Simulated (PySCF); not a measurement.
ClTl (SMILES [Cl][Tl]), singlet, at a GFN2-xTB geometry (such geometries of metal compounds can be far from the true shape) (core potentials on Tl).

Input for PySCF:
```python
from pyscf import gto, scf, dft

mol = gto.M(
    atom='''
Tl   -0.00000000   -0.00000000   -0.44980442
Cl    0.00000000    0.00000000    2.14318575
''',
    basis='def2-svp',
    ecp={'Tl': 'def2-svp'},
    verbose=4,
)

mf = dft.RKS(mol)
mf.xc = 'b3lyp'
mf = mf.density_fit(auxbasis='def2-universal-jkfit')
mf.kernel()
```

Problem. What does this run give for the HOMO energy, HOMO-LUMO gap, nuclear repulsion energy, dipole moment?

Solution. 
```
Property                      Result
------------------------  ----------
HOMO energy                 -7.03 eV
HOMO-LUMO gap                5.02 eV
nuclear repulsion energy  72.8565 Eh
dipole moment                 4.39 D
```
